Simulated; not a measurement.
**Match the barriers**

Saddle point of CH$_{5}$BBrN, singlet (CH₅BBrN ([CH3][NH][BH][Br]) → CH₄BN ([BH][N][CH3]) + HBr; bonds formed: Br2–H5; bonds broken: B1–Br2, N3–H5), PBE0-D4/def2-TZVP structure:

B1  (-1.058, -0.682, 0.686)
Br2  (-0.036, -2.745, -0.935)
N3  (-0.136, -0.004, 0.118)
C4  (0.599, 1.199, -0.102)
H5  (0.164, -1.097, -0.530)
H6  (-1.928, -1.216, 1.260)
H7  (0.217, 2.010, 0.520)
H8  (1.653, 1.041, 0.134)
H9  (0.526, 1.495, -1.150)
(Å)

Basis: def2-TZVPP, with def2-QZVPP for the basis limit; cores frozen in the correlated methods. Filled d shells of the heavier atoms are correlated. The def2 sets are not built for correlating such inner shells, so the correlated values are less sure here. Extrapolation: Hartree–Fock as exp(−7.88 √X), correlation as X^−2.97. Four methods, as single points on the PBE0-D4 structures, gave these electronic barriers from the start structure: 58.64, 63.54, 66.04, 71.00 kcal/mol.

Problem. The methods were, in alphabetical order, BHLYP-D4, HF, PBE-D4, PBE0-D4. Which gave which? (A judgement: the text doesn't fix the answer.)

Solution. The calculation gives: PBE-D4 58.64; PBE0-D4 63.54; BHLYP-D4 66.04; HF 71.00 kcal/mol. For comparison, CCSD(T) at an estimated basis limit (MP2 extrapolated from triple and quadruple zeta, plus CCSD(T) − MP2 in triple zeta) gives 65.06 kcal/mol.

No T1 diagnostic of these runs exceeds 0.013.

Labels in which every atom is bracketed show which atoms are joined, not bond orders.

For scale, one of the runs: CCSD(T)/def2-TZVPP, 211 basis functions, launched by `dft run in.yaml --threads 4 --pin off --events-out ev --progress --plain --max-ram 9574MiB`. Hardware: 4 CPU threads of an Arm Neoverse V1, shared host. Wall time 110 s; peak host memory 3.1 GiB.
